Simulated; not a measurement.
Input file:

```yaml
crystal:
  periodic: [false, false, false]
  atoms:
    - { symbol: Al, position_ang: [0.0, 0.0, 0.0] }
    - { symbol: C, position_ang: [0.0, 0.0, 2.32] }
    - { symbol: H, position_ang: [-0.9996, -0.3092, 2.6905] }
    - { symbol: H, position_ang: [0.7676, -0.7111, 2.6905] }
    - { symbol: C, position_ang: [0.3177, 1.3971, 2.8274] }
    - { symbol: H, position_ang: [0.9159, 1.3257, 3.7596] }
    - { symbol: H, position_ang: [0.8975, 1.9479, 2.0576] }
    - { symbol: H, position_ang: [-0.628, 1.9396, 3.0359] }
    - { symbol: Cl, position_ang: [1.9312, 0.0, -1.115] }
    - { symbol: Cl, position_ang: [-1.9312, 0.0, -1.115] }
    - { symbol: F, position_ang: [-0.2549, -1.8712, 0.6275] }
    - { symbol: H, position_ang: [-0.1755, -1.2885, 1.7562] }
basis:
  gaussian: { orbitals: "6-31G*" }
hamiltonian:
  xc: hf
relax:
  f_tol: 0.15
  max_steps: 25
  restrain:
    - { distance: [0, 10], at: 2.89, k: 30.0 }
    - { distance: [11, 1], at: 2.31, k: 30.0 }
    - { distance: [0, 1], at: 1.97, k: 30.0 }
    - { distance: [11, 10], at: 0.92, k: 30.0 }
output:
  orbitals: {}
```

Command:

```bash
$ dft run input.yaml --threads 2 --pin off --max-ram 3072MiB --backend cpu --events-out ev --progress --plain --runs-dir out
```

Hardware: 2 threads of Arm Neoverse V2 (shared host).

Problem. Roughly how long does this run take, and how much memory?

Solution. 18 s, with a peak of 0.27 GiB, for 9 ionic steps.
